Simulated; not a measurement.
Reaction (formal hydrolysis of a C–F bond): `CC(F)(F)[SeH]` + H₂O → `CC(O)(F)[SeH]` + H–F

Program: an electronic-structure code. Geometries: PBE0-D4/def2-TZVP. ΔE: electronic, gas phase. CBS: MP2 limit from def2 TZ/QZ plus the TZ coupled-cluster correction, frozen cores. This one scheme is used for every species. Functionals use def2-TZVPP. B3LYP here is the variant with VWN-RPA as its local correlation; programs differ in this. For Se outer-core shells are correlated without core-valence functions, which leaves a few kJ/mol of doubt a bond. Scalar relativity is left out up to krypton. Each species was taken in one conformer, which may not be the lowest.

`CC(F)(F)[SeH]`:

Cartesian coordinates in Å:
```
C -0.957 0.180 0.137
C 0.334 -0.561 -0.048
F 0.132 -1.675 -0.793
F 0.801 -0.975 1.152
Se 1.743 0.444 -1.004
H -0.793 1.072 0.742
H -1.664 -0.477 0.649
H -1.359 0.472 -0.831
H 1.762 1.519 -0.005
```

H₂O:

```xyz
3

O    -0.030    0.305   -0.240
H     0.543   -0.459   -0.335
H    -0.513    0.154    0.575
```

`CC(O)(F)[SeH]`:

Z-matrix (Å, degrees):
```
C
C 1 1.501
H 1 1.093 2 108.6
H 1 1.089 2 109.9 3 119.8
H 1 1.089 2 110.1 3 -119.9
O 2 1.365 1 109.5 3 -58.7
F 2 1.378 1 109.0 3 61.5
Se 2 1.999 1 113.3 3 -179.8
H 6 0.965 2 108.6 1 -178.7
H 8 1.467 2 94.2 1 -83.0
```

H–F:

Z-matrix (Å, degrees):
```
F
H 1 0.920
```

(1) Is it downhill or uphill in electronic energy at CCSD(T)/CBS, and by how much? (An estimate is asked.)

(2) What do these levels give: PBE-D4, PBE0-D4, ωB97X-V, ωB97M-V, B2PLYP, PBE, r2SCAN, PBE0, B3LYP, SCS-MP2/def2-TZVPP, SCS-MP2/def2-QZVPP, CCSD/CBS(def2)? (Estimate.)

Largest T1 diagnostic among the species: 0.011.

## Answers

(1) The program gave: Downhill: ΔE = -12.4 kJ/mol.

(2) Computed: PBE-D4 -9.7, PBE0-D4 -10.7, ωB97X-V -6.7, ωB97M-V -7.2, B2PLYP -8.2, PBE -7.5, r2SCAN -6.5, PBE0 -8.8, B3LYP -4.2, SCS-MP2/def2-TZVPP -12.7, SCS-MP2/def2-QZVPP -12.7, CCSD/CBS(def2) -10.7 kJ/mol.

In def2-TZVPP, CCSD(T) changes the Hartree–Fock value by −11.0 kJ/mol (the triples alone add −1.7 kJ/mol) and MP2 changes it by −15.8 kJ/mol. The D4 term adds −3.6 kJ/mol with B3LYP and −1.9 kJ/mol with PBE0; it sums over pairs of atoms, weighted by their polarisabilities, and B3LYP, whose exchange is more repulsive, gets the larger term.

Wall times of runs on species here (2 to 10 atoms): B97M-V/def2-TZVPP single point (3 runs), 0.45 to 3.9 s each on 2 to 4 threads; CCSD(T)/def2-QZVPP single point (2 runs), 0.75 to 1.4 s each on 2 threads; PBE0-D4/def2-TZVP vibrational analysis (3 runs), 0.8 to 83 s each on 2 to 4 threads; wB97X-V/def2-TZVPP single point (4 runs), 0.4 to 7.5 s each on 2 to 4 threads; PBE0-D4/def2-TZVP relaxation (4 runs), 0.76 to 30 s each on 2 to 4 threads; CCSD(T)/def2-TZVPP single point (4 runs), 0.25 s to 3.7 min each on 2 to 4 threads. They ran on Arm Neoverse V2 or Intel Xeon Platinum 8581C (where recorded). Some hosts were shared, and the program was a development build.
